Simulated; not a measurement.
The numbers below are computed, except where a source is named.
Polarisability of neutral uranium, [Rn] 5f3 6d1 7s2, at imaginary frequency. Code: a radial shooting solver on a logarithmic mesh with Libxc functionals. Model: scalar-relativistic Kohn-Sham, LB94 model potential, spin-unpolarised, spherical densities, finite nucleus; Fermi nuclear charge, rms radius 5.8571 fm. Response by self-consistent Sternheimer equations with the Hartree and adiabatic LDA kernel, the relativistic mass of each level held fixed and spin-orbit coupling left out.

w (hartree)  alpha1(iw) (bohr^3)
0.00266                    114.9
0.0143                     113.9
0.0360                     108.8
0.0697                     95.86
0.118                      75.38
0.186                      53.05
0.280                      34.82
0.413                      22.34
0.605                      14.32
0.892                      9.068
1.35                       5.463
2.12                       2.995
3.59                       1.420
6.94                      0.5194
17.5                      0.1154

Static values: alpha1 = 114.9 bohr^3 (17.03 angstrom^3; uncoupled 219.8). Recommended static value: 129 bohr^3 (Schwerdtfeger and Nagle, 2023 table).

Beside tabulated values, note that spin-unpolarised runs miss the spin-polarisation part of the exchange energy of open shells.

Time and hardware: the run behind this took 2.5 s (wall time) on one thread (processor not recorded).
